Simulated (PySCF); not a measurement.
Species: 3-methylvaleric acid, C₆H₁₂O₂.
SMILES with atom numbers: `[CH3:1][CH2:2][C@@H:3]([CH3:4])[CH2:5][C:6](=[O:7])[OH:8]` (hydrogens: H9, H10, H11 on C1; H12, H13 on C2; H14 on C3; H15, H16, H17 on C4; H18, H19 on C5; H20 on O8)

Computed by this run: PBE0-D3(BJ)/def2-SVP geometry optimisation, gas phase (PySCF); density fitting, grid level 2; the optimiser is geomeTRIC in internal coordinates, started from a GFN2-xTB structure.

Step 0: E = -10493.5183 eV
```
atom  x, y, z in Å  |  force x, y, z in eV/Å
C1     -2.3689    0.5602    0.1248    0.590   0.123  -0.345
C2     -0.9548    0.6204   -0.4406   -0.260  -0.385   0.647
C3     -0.0327   -0.4702    0.1154    0.174  -0.020  -0.711
C4     -0.4940   -1.8686   -0.2865    0.187   0.573   0.295
C5      1.4001   -0.2371   -0.3747   -0.460   0.286   0.592
C6      2.0650    0.9453    0.2790    0.370   0.225  -0.102
O7      1.7176    1.4940    1.2890   -0.171   0.009   0.169
O8      3.1580    1.3267   -0.4014    0.139  -0.144  -0.315
H9     -2.8834   -0.3424   -0.1942   -0.291  -0.369  -0.076
H10    -2.9464    1.4154   -0.2184   -0.322   0.316  -0.094
H11    -2.3417    0.5801    1.2117   -0.067   0.006   0.482
H12    -0.5226    1.5918   -0.1927    0.150   0.326  -0.007
H13    -0.9946    0.5371   -1.5298    0.073   0.021  -0.396
H14    -0.0313   -0.3940    1.2073    0.044   0.059   0.287
H15    -1.4741   -2.0859    0.1276   -0.433  -0.164   0.123
H16     0.1994   -2.6209    0.0836    0.247  -0.367   0.120
H17    -0.5500   -1.9542   -1.3700   -0.034  -0.104  -0.478
H18     1.4294   -0.0959   -1.4564    0.079  -0.038  -0.355
H19     2.0231   -1.1058   -0.1439    0.260  -0.254  -0.012
H20     3.5940    2.0684    0.0472   -0.276  -0.099   0.177
```

Step 1: E = -10493.5670 eV
```
atom  x, y, z in Å  |  force x, y, z in eV/Å
C1     -2.3943    0.5506    0.1460   -0.074  -0.039   0.048
C2     -0.9956    0.6206   -0.4397    0.058   0.063  -0.112
C3     -0.0297   -0.4468    0.0806   -0.024   0.056   0.121
C4     -0.4687   -1.8595   -0.2803   -0.004  -0.080  -0.018
C5      1.3860   -0.1907   -0.4178    0.113  -0.053  -0.052
C6      2.0761    0.9778    0.2323   -0.066  -0.146   0.092
O7      1.6570    1.6085    1.1682    0.040   0.053  -0.042
O8      3.2792    1.2116   -0.3118   -0.027   0.019   0.069
H9     -2.9083   -0.3880   -0.1169    0.005   0.034   0.014
H10    -3.0218    1.3784   -0.2191    0.021  -0.013   0.007
H11    -2.3646    0.6171    1.2466   -0.008   0.002  -0.034
H12    -0.5681    1.6137   -0.2212    0.004  -0.048  -0.006
H13    -1.0467    0.5376   -1.5434   -0.002   0.021   0.054
H14    -0.0020   -0.3547    1.1829    0.002  -0.021  -0.060
H15    -1.4555   -2.1025    0.1410    0.016   0.016  -0.017
H16     0.2439   -2.6076    0.1037   -0.027   0.014  -0.015
H17    -0.5315   -1.9898   -1.3749    0.006   0.006   0.031
H18     1.4174   -0.0581   -1.5138    0.006   0.006   0.027
H19     2.0386   -1.0616   -0.2165   -0.057   0.044  -0.034
H20     3.6806    1.9078    0.2309    0.020   0.066  -0.073
```

Step 2: E = -10493.5724 eV
```
atom  x, y, z in Å  |  force x, y, z in eV/Å
C1     -2.3844    0.5600    0.1450   -0.002  -0.007   0.008
C2     -0.9788    0.6186   -0.4312   -0.003   0.010  -0.018
C3     -0.0281   -0.4633    0.0894   -0.017   0.007   0.024
C4     -0.4764   -1.8705   -0.2883    0.002  -0.003  -0.007
C5      1.3929   -0.2104   -0.3983    0.023  -0.054   0.095
C6      2.0706    0.9647    0.2527    0.043   0.205  -0.135
O7      1.6528    1.6210    1.1712   -0.083  -0.120   0.040
O8      3.2550    1.2256   -0.3200    0.070  -0.037  -0.019
H9     -2.9103   -0.3675   -0.1291    0.003   0.000  -0.002
H10    -2.9966    1.3996   -0.2172    0.002   0.004  -0.001
H11    -2.3629    0.6170    1.2453    0.002   0.004  -0.003
H12    -0.5394    1.6022   -0.1998   -0.008  -0.006   0.005
H13    -1.0224    0.5485   -1.5344   -0.004  -0.002   0.007
H14    -0.0087   -0.3806    1.1908    0.000  -0.015   0.000
H15    -1.4699   -2.1057    0.1197   -0.005   0.008  -0.005
H16     0.2232   -2.6297    0.0950   -0.002   0.003   0.003
H17    -0.5292   -1.9893   -1.3838    0.004   0.004   0.001
H18     1.4293   -0.0724   -1.4927    0.014   0.027   0.016
H19     2.0432   -1.0808   -0.1997   -0.020  -0.011  -0.002
H20     3.6323    1.9777    0.1626   -0.019  -0.016  -0.006
```

Problem. Estimate the geometry and energy of step 3. (The exact step hangs on the optimiser's Hessian estimate; all steps are aligned on step 2, rigid shifts and turns removed.)

Solution. E = -10493.5732 eV, largest force 0.132 eV/Å
```
atom  x, y, z in Å  |  force x, y, z in eV/Å
C1     -2.3792    0.5640    0.1467    0.016   0.004  -0.006
C2     -0.9725    0.6181   -0.4291   -0.016  -0.007   0.016
C3     -0.0260   -0.4677    0.0921    0.000   0.012  -0.016
C4     -0.4790   -1.8726   -0.2895    0.007   0.018  -0.011
C5      1.3970   -0.2180   -0.3949    0.058  -0.034  -0.022
C6      2.0694    0.9650    0.2458   -0.105   0.002  -0.017
O7      1.6271    1.6037    1.1652    0.115   0.062   0.017
O8      3.2551    1.2370   -0.3205   -0.062   0.005   0.031
H9     -2.9089   -0.3606   -0.1288   -0.001  -0.008  -0.005
H10    -2.9868    1.4068   -0.2150   -0.005   0.006  -0.003
H11    -2.3580    0.6201    1.2467    0.004   0.003   0.008
H12    -0.5299    1.5990   -0.1951   -0.010   0.004   0.006
H13    -1.0158    0.5503   -1.5319   -0.004  -0.010  -0.011
H14    -0.0083   -0.3874    1.1932    0.006  -0.009   0.009
H15    -1.4754   -2.1027    0.1137   -0.008   0.003  -0.001
H16     0.2152   -2.6360    0.0949    0.005  -0.003   0.008
H17    -0.5280   -1.9885   -1.3852    0.002  -0.002  -0.008
H18     1.4340   -0.0804   -1.4889   -0.004  -0.012  -0.020
H19     2.0459   -1.0882   -0.1949    0.001  -0.019   0.008
H20     3.6164    2.0025    0.1525   -0.001  -0.016   0.017
```

The energy changes by -0.0008 eV. The first-order estimate −F·Δx gives -0.0054 eV and the mean of the old and new forces, exact on a quadratic surface, -0.0007 eV. The step makes an angle of 73° with the force vector and moves no atom by more than 0.032 Å.

What follows is the cost of the whole optimisation. Time: 84 s; peak memory 0.79 GiB. Hardware: one thread, Arm Neoverse V1 (aarch64), on a shared host.
